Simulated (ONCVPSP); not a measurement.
## What the settings do to the ONCV potential of Th

Base potential:

```
Element                 : thorium
Generator               : ONCVPSP 4.0.1
Type                    : optimised norm-conserving Vanderbilt (ONCV)
Functional              : PBE
Relativity              : scalar-relativistic
Frozen core             : [Xe] 4f14
Valence charge          : 22
Reference configuration : 5d10 6s2 6p6 6d2 7s1.5 7p0.5
Partial waves           : 6s+7s: rc 2.15 bohr, ncon 3, nbas 8, qcut 5.1 1/bohr, 3 projectors, debl 2.5 Ha; 6p+7p: rc 3.25 bohr, ncon 4, nbas 8, qcut 5.4 1/bohr, 2 projectors; 5d+6d: rc 1.30 bohr, ncon 4, nbas 9, qcut 10.5 1/bohr, 2 projectors; f scattering state at 0.02 Ha: rc 2.85 bohr, ncon 4, nbas 7, qcut 3.7 1/bohr, 2 projectors, debl 2.7 Ha
Local potential         : polynomial inside 1.25 bohr (lpopt 5, dvloc0 0 Ha)
Core correction         : Teter function, fcfact 4.5, rcfact 1.5
```

In the f channel the program set the typed energies aside and used -0.164, 2.536 Ha.

All-electron outer shells of the reference configuration (PBE, scalar-relativistic, ld1.x):

```tsv
shell	level (eV)	outermost node (bohr)	outermost maximum (bohr)
5p	-191.25	0.42	0.73
5d	-91.58	0.44	0.83
6s	-46.57	0.81	1.42
6p	-24.00	0.93	1.67
7s	-4.83	1.82	3.49
6d	-3.62	1.12	2.40
7p	-1.57	2.27	4.83
```

Cutoffs, loose and tight: the cutoffs (Ha) at which the residual kinetic energy of the hardest occupied pseudo-wave falls to 1 and 0.1 mHa per electron. They do not see the model core or the augmentation charge, which bear on the density cutoff. Test errors are all-electron minus pseudo excitation energies from the reference, over the configurations 5d10 6s2 6p6 6d2 7s2 7p0; 5d10 6s2 6p6 6d2 7s1 7p0; 5d10 6s2 6p6 6d2 7s0 7p0; 5d10 6s2 6p6 6d2 7s0 7p1. A dash means not determined; rows that change the core or the reference have their own tests.

A true bound ghost makes a file unfit for plane-wave use even where its test errors are small: the radial tests pick states by their node count and pass the ghost by.

| change | outcome | cutoff, loose | cutoff, tight | bound ghosts | GHOST(+) flags above zero | largest test error (meV) |
| --- | --- | --- | --- | --- | --- | --- |
| base | generated, projector energies reset by the program | 40 Ha | 46 Ha | s, p, f | none | -6.0 |
| s: debl 2.6 | generated, projector energies reset by the program | 40 Ha | 46 Ha | s, p, f | none | -6.0 |
| f: qcut 4.8 | generated, projector energies reset by the program | 40 Ha | 46 Ha | s, p, f | none | -6.0 |
| core correction Teter function, fcfact 5, rcfact 1.1 | generated, projector energies reset by the program | 40 Ha | 46 Ha | s, p, f | none | -5.5 |

(1) What comes out with this change to the base: core [Xe] 4f14 5d10, valence charge 12; reference 5f1 6s2 6p6 6d1 7s2; waves now 6s+7s: rc 2.35 bohr, ncon 4, nbas 8, qcut 4 1/bohr, 2 projectors; 6p: rc 2.10 bohr, ncon 4, nbas 7, qcut 3.3 1/bohr, 2 projectors, debl 1.1 Ha; 6d: rc 3.70 bohr, ncon 4, nbas 9, qcut 3.7 1/bohr, 2 projectors, debl 3 Ha; 5f: rc 2.15 bohr, ncon 3, nbas 8, qcut 8.4 1/bohr, 2 projectors, debl 1.9 Ha; local potential polynomial inside 1.55 bohr (lpopt 5, dvloc0 1 Ha)?

(2) What comes out with this change to the base: f: rc 4.12?

Results:

(1) outcome: generated; cutoff, loose: 28 Ha; cutoff, tight: 34 Ha; bound ghosts: none; GHOST(+) flags above zero: s, p, d; largest test error (meV): +89 over the solved tests; 1 of 4 tests not solved or not reliable.

(2) outcome: generated, projector energies reset by the program; cutoff, loose: 40 Ha; cutoff, tight: 46 Ha; bound ghosts: s, p; GHOST(+) flags above zero: none; largest test error (meV): -6.0.

Run times: 6 timed runs behind this needed 5.6 to 7 s of wall time each (median 6.7 s), on one thread (processor not recorded).
